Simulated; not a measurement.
Reactions of C₂H₃F₂NOSi, SMILES `C[Si](F)(F)N=C=O`.

Isolated molecules relaxed with PBE0-D4/def2-TZVP; ΔE leaves out vibrations. CCSD(T)/CBS adds triple-zeta CCSD(T) − MP2 to the extrapolated MP2 energy (def2 sets, frozen cores). This one scheme is used for every species. Open shells (•) are unrestricted, without spin–orbit coupling. def2 core potentials past Kr. For Sn outer-core shells are correlated without core-valence functions, which leaves a few kJ/mol of doubt a bond. Scalar relativity is left out up to krypton. Each species was taken in one conformer, which may not be the lowest.

Question: Order these by ΔE at CCSD(T)/CBS, lowest first. (Best estimate.)
A. `C[Si](F)(F)N=C=O` + tetramethylsilane → `C[Si](C)(C)C[Si](C)(F)F` + `N=C=O`
B. `C[Si](F)(F)N=C=O` → `[CH3]`• + `O=C=N[Si](F)F`•
C. `C[Si](F)(F)N=C=O` + H₂O → `C[Si](O)(F)F` + `N=C=O`
D. `C[Si](F)(F)N=C=O` + `C[CH2][Zn][F]` → `O=C=N[Si](F)(F)F` + `C[CH2][Zn][CH3]`
E. `C[Si](F)(F)N=C=O` + `[CH3][SnH3]` → `C[SiH](F)F` + `[CH3][SnH2][N]=C=O`

Answer: D (-24.6 kJ/mol), C (-11.6 kJ/mol), E (+48.4 kJ/mol), A (+86.6 kJ/mol), B (+441.5 kJ/mol).

Largest T1 diagnostic: 0.018, for `N=C=O`.

Wall-clock times of runs on species here: PBE0-D4/def2-TZVP vibrational analysis (12 runs), 0.8 s to 3.6 min each. They ran on 2 to 4 threads of various AMD EPYC and Arm Neoverse processors (where recorded), plus one NVIDIA H100 GPU for 2 of the runs. Some shared hosts and GPUs; development build.
